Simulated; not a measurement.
Consider the formal exchange of groups at a Ga–O bond: `[OH][Ga]([F])[Br]` + `Clc1ccsc1` → `[F][Ga]([Cl])[Br]` + `Oc1ccsc1`.

Computed with an electronic-structure code on PBE0-D4/def2-TZVP structures; ΔE is electronic, products minus reactants. CCSD(T)/CBS is the MP2 limit (def2-TZVPP, def2-QZVPP) plus CCSD(T) − MP2 in def2-TZVPP, frozen cores. Functionals use def2-TZVPP. B3LYP here is the variant with VWN-RPA as its local correlation; programs differ in this. For Br, Ga outer-core shells are correlated without core-valence functions, which leaves a few kJ/mol of doubt a bond. Scalar relativity is left out up to krypton. One conformer a species, not always the lowest.

`[OH][Ga]([F])[Br]`:

Cartesian coordinates in Å:
```
O -0.230 -1.384 -0.174
Ga -0.114 0.313 0.286
F -0.962 0.790 1.721
Br 1.049 1.875 -0.858
H 0.257 -1.594 -0.975
```

`Clc1ccsc1`:

```xyz
9

Cl   -0.733    0.943   -2.323
C    -0.124    0.367   -0.825
C    -0.938   -0.285    0.134
C    -0.222   -0.644    1.234
S     1.417   -0.194    1.098
C     1.178    0.490   -0.444
H    -1.995   -0.468   -0.001
H    -0.574   -1.151    2.119
H     1.989    0.943   -0.991
```

`[F][Ga]([Cl])[Br]`:

Z-matrix (Å, degrees):
```
Ga
F 1 1.735
Br 1 2.246 2 118.6
Cl 1 2.107 2 117.5 3 180.0
```

`Oc1ccsc1`:

Z-matrix (Å, degrees):
```
C
C 1 1.418
C 1 1.367 2 113.0
O 1 1.355 2 120.0 3 180.0
C 2 1.361 1 111.9 3 -0.0
H 2 1.081 1 123.3 3 -180.0
S 3 1.710 1 110.9 2 -0.0
H 3 1.079 1 128.3 2 180.0
H 4 0.961 1 109.4 2 180.0
H 5 1.079 2 127.8 1 180.0
```

```tsv
level	ΔE (kJ/mol)	difference from CCSD(T)/CBS
PBE-D4	-45.6	-5.6
BLYP-D4	-41.0	-1.0
PBE0-D4	-51.7	-11.7
B3LYP-D4	-47.2	-7.2
r2SCANh-D4	-50.5	-10.5
revPBE	-46.0	-6.0
r2SCAN	-48.9	-8.9
PBE0	-52.7	-12.7
LC-ωPBE	-49.0	-9.0
MP2/def2-SVP	-49.5	-9.5
CCSD(T)/def2-SVP	-57.8	-17.8
HF/def2-TZVPP	-65.5	-25.5
HF/def2-QZVPP	-64.1	-24.1
MP2/def2-QZVPP	-30.2	9.8
SCS-MP2/def2-QZVPP	-33.0	7.0
HF/CBS(def2)	-63.9	-23.9
CCSD(T)/CBS	-40.0	0
```

Largest T1 diagnostic among the species: 0.013.

In def2-TZVPP, CCSD(T) changes the Hartree–Fock value by +25.0 kJ/mol (the triples alone add +3.6 kJ/mol) and MP2 changes it by +34.6 kJ/mol. From r2SCAN to r2SCAN0 (25 % exact exchange), in def2-TZVPP and without D4, ΔE moves by −4.5 kJ/mol.

CCSD(T)/CBS has its own doubt, a few kJ/mol and more with outer-core shells, so smaller differences from it don't rank the levels.

Wall times of runs on species here (4 to 10 atoms): BLYP-D4/def2-TZVPP single point (4 runs), 1.4 to 3.8 s each on 2 to 4 threads; LC-wPBE/def2-TZVPP single point (2 runs), 2 to 2.6 s each on 4 threads; B3LYP-D4/def2-TZVPP single point (4 runs), 3.8 to 9.1 s each on 2 to 4 threads; CCSD(T)/def2-SVP single point (4 runs), 3.4 to 14 s each on 2 to 4 threads; PBE0-D4/def2-TZVP relaxation (4 runs), 16 to 52 s each on 2 to 4 threads; PBE0-D4/def2-TZVP vibrational analysis (4 runs), 82 s to 2.9 min each on 2 to 4 threads. They ran on Intel Xeon Platinum 8581C or Intel Xeon at 2.6 GHz (where recorded). Some hosts were shared with other jobs. The program was a development build.
